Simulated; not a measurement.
Reactions of C$_{3}$H$_{6}$O$_{2}$, SMILES `C=C(O)OC`.

Calculated with an electronic-structure code (gas phase, PBE0-D4/def2-TZVP geometries, no zero-point term in ΔE). CBS: MP2 limit from def2 TZ/QZ plus the TZ coupled-cluster correction, frozen cores. This one scheme is used for every species. Functionals use def2-TZVPP. B3LYP here is the variant with VWN-RPA as its local correlation; programs differ in this. For Ge outer-core shells are correlated without core-valence functions, which leaves a few kJ/mol of doubt a bond. Scalar relativity is left out up to krypton. Each species was taken in one conformer, which may not be the lowest.

```
                                                  reaction  CCSD(T)/CBS(def2) (kcal/mol)
                      `C=C(O)OC` + HCl → `C=C(Cl)OC` + H₂O                           4.6
`C=C(O)OC` + `B[CH2][GeH3]` → `B[CH](C)[GeH3]` + `C=C(O)O`                          -7.4
                    `C=C(O)OC` + `BF` → `C=C(O)BF` + CH₃OH                         -11.6
                          `C=C(O)OC` → `O[C@@H]1C[C@@H]1O`                             ?
                                   `C=C(O)OC` → `CO/C=C/O`                          12.7
                      `C=C(O)OC` + H₂S → `C=C(O)S` + CH₃OH                             ?
                                   `C=C(O)OC` → `COC(C)=O`                         -25.7
                 `C=C(O)OC` + `N=CS` → `CSC=N` + `C=C(O)O`                         -11.1
```

**Question.** Fill in the missing values. (Best estimate.)

**Answer.** The program gave: `C=C(O)OC` → `O[C@@H]1C[C@@H]1O`: +10.7 kcal/mol; `C=C(O)OC` + H₂S → `C=C(O)S` + CH₃OH: +4.0 kcal/mol.

Largest T1 diagnostic: 0.014, for `COC(C)=O`.

Wall-clock times of runs on species here (2 to 13 atoms): PBE0-D4/def2-TZVPP single point (17 runs), 0.2 to 3.6 s each; PBE0-D4/def2-TZVP relaxation (17 runs), 0.6 to 43 s each; PBE0-D4/def2-TZVP vibrational analysis (11 runs), 0.8 s to 2.2 min each; CCSD(T)/def2-TZVPP single point (17 runs), 0.25 s to 4.3 min each. They ran on 2 to 4 threads of various AMD EPYC, Arm Neoverse and Intel Xeon processors (where recorded). Some hosts were shared with other jobs. The program was a development build.
